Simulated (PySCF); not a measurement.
An unknown gives this computed stick spectrum. Method used: PySCF, TDDFT B3LYP/def2-SVPD, vertical, gas phase, core orbitals frozen in the response. Geometries: GFN2-xTB, one conformer each.

```json
{"state": "S1", "E (eV)": "4.37", "λ (nm)": "283.8", "f": "0.0002"}
{"state": "S2", "E (eV)": "5.61", "λ (nm)": "220.9", "f": "0.0032"}
{"state": "S3", "E (eV)": "6.02", "λ (nm)": "206.0", "f": "0.0091"}
{"state": "S4", "E (eV)": "6.42", "λ (nm)": "193.1", "f": "0.0052"}
{"state": "S5", "E (eV)": "6.73", "λ (nm)": "184.3", "f": "0.016"}
{"state": "S6", "E (eV)": "6.84", "λ (nm)": "181.2", "f": "0.010"}
{"state": "S7", "E (eV)": "7.06", "λ (nm)": "175.6", "f": "0.012"}
{"state": "S8", "E (eV)": "7.22", "λ (nm)": "171.8", "f": "0.0025"}
```

Triplets computed (Tamm–Dancoff): 3.83, 5.44, 5.84 eV.

Orbital energies (eV): HOMO-3 -8.94, HOMO-2 -8.45, HOMO-1 -8.17, HOMO -7.62, LUMO -1.61, LUMO+1 -0.05, LUMO+2 0.30.

Question: Which candidate is it? All have the formula C2H8O3Si2.
A. `CC1O[SiH2]O[SiH2]O1`
B. `C[Si@H]1OCO[SiH2]O1`
C. `O=CCO[SiH2]O[SiH3]`
D. `O=C([SiH3])OCO[SiH3]`

Answer: C. Its S1, at 4.37 eV, is the lowest among the candidates; the nearest of the others has S1 at 4.98 eV. S1 is HOMO→LUMO (83%), HOMO-1→LUMO (12%). Löwdin shares by element: HOMO oxygen 41% or more, silicon 12% or more, hydrogen 10% or more (atoms not listed hold the other 37%); LUMO carbon 51%, oxygen 35% or more, hydrogen 6% or more. At the same level the other candidates give, for their lowest levels:
- `O=C([SiH3])OCO[SiH3]`: 4.98 eV (f 0.003); 6.16 eV (f 0.000); 6.47 eV (f 0.008); 6.93 eV (f 0.002); 7.23 eV (f 0.059); T1 4.34 eV; HOMO -7.84, LUMO -1.30 eV
- `CC1O[SiH2]O[SiH2]O1`: 6.68 eV (f 0.021); 6.98 eV (f 0.017); 7.49 eV (f 0.000); 7.60 eV (f 0.005); 7.64 eV (f 0.001); T1 6.51 eV; HOMO -7.73, LUMO -0.08 eV
- `C[Si@H]1OCO[SiH2]O1`: 6.85 eV (f 0.023); 7.09 eV (f 0.009); 7.57 eV (f 0.050); 7.62 eV (f 0.006); 7.68 eV (f 0.008); T1 6.67 eV; HOMO -7.70, LUMO 0.11 eV

Conformer computed: `[O:1]=[CH:2][CH2:3][O:4][SiH2:5][O:6][SiH3:7]`: O1–C2–C3–O4 -1°, C2–C3–O4–Si5 20°, C3–O4–Si5–O6 53°, O4–Si5–O6–Si7 -79°.

Cost: 4 timed runs behind this (TDDFT B3LYP/def2-SVPD; inputs of 15 atoms) needed 42 to 84 s of wall time each, on one thread of Arm Neoverse N1 or Arm Neoverse V1. The hosts were shared, so the times are rough.
